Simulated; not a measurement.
Species: GaOFH$_{4}$, charge 0, singlet. GaOFH4 (SMILES O.[F][GaH2]).
B3LYP-D3(BJ)/def2-TZVP minimum from the program:
```
Ga
F 1 1.8155
H 1 1.5575 2 112.93
H 1 1.5646 3 130.55 2 -156.11
O 1 2.1730 3 103.68 2 86.41
H 5 0.9655 1 114.87 3 139.30
H 5 0.9739 6 106.95 1 -101.05
```

Total energies in hartree. Open shells are spin-unrestricted; no spin-orbit coupling. Correlated methods leave the cores frozen (noble-gas shells, and filled d and f shells in the p block). No relativity. Where a partner has so few electrons that a lower coupled-cluster level is exact, that level stands in.

| species | HF/cc-pVTZ | CCSD(T)/cc-pVTZ | HF/cc-pVQZ | CCSD(T)/cc-pVQZ | CCSD(T)/cc-pVDZ | CCSDT(Q)/cc-pVDZ |
|---|---|---|---|---|---|---|
| 1: GaOFH4 (SMILES O.[F][GaH2]) | -2100.03813 | -2100.68170 | -2100.05793 | -2100.75048 | -2100.40495 | -2100.40663 |
| 2: Ga (doublet) | -1923.26189 | -1923.30928 | -1923.26422 | -1923.31345 | -1923.23626 | -1923.23650 |
| 3: H (doublet) | -0.49981 | -0.49981 | -0.49995 | -0.49995 | -0.49928 | -0.49928 |
| 4: F (doublet) | -99.40552 | -99.62036 | -99.41377 | -99.65026 | -99.52757 | -99.52776 |
| 5: O (triplet) | -74.81176 | -74.97396 | -74.81729 | -74.99357 | -74.90995 | -74.91013 |

Work out the atomisation energy (electronic, to ground-state atoms) in kJ/mol: take Hartree-Fock from cc-pVQZ, extrapolate the CCSD(T) correlation energy as X^-3 (X = 3, 4), and add CCSDT(Q) - CCSD(T) in cc-pVDZ. 1 hartree = 2625.5 kJ/mol.


Species 1: correlation (64·(-0.69255) - 27·(-0.64357))/37 = -0.72829; step -0.00168; E1 = -2100.05793 + (-0.72829) + (-0.00168) = -2100.78790
Species 2: correlation (64·(-0.04923) - 27·(-0.04739))/37 = -0.05057; step -0.00024; E2 = -1923.26422 + (-0.05057) + (-0.00024) = -1923.31503
Species 3: correlation (64·(0.00000) - 27·(0.00000))/37 = 0.00000; step +0.00000; E3 = -0.49995 + (0.00000) + (+0.00000) = -0.49995
Species 4: correlation (64·(-0.23649) - 27·(-0.21484))/37 = -0.25229; step -0.00019; E4 = -99.41377 + (-0.25229) + (-0.00019) = -99.66625
Species 5: correlation (64·(-0.17628) - 27·(-0.16220))/37 = -0.18655; step -0.00018; E5 = -74.81729 + (-0.18655) + (-0.00018) = -75.00402
-1·E1 +1·E2 +4·E3 +1·E4 +1·E5 = 0.80280 hartree = 2107.8 kJ/mol.
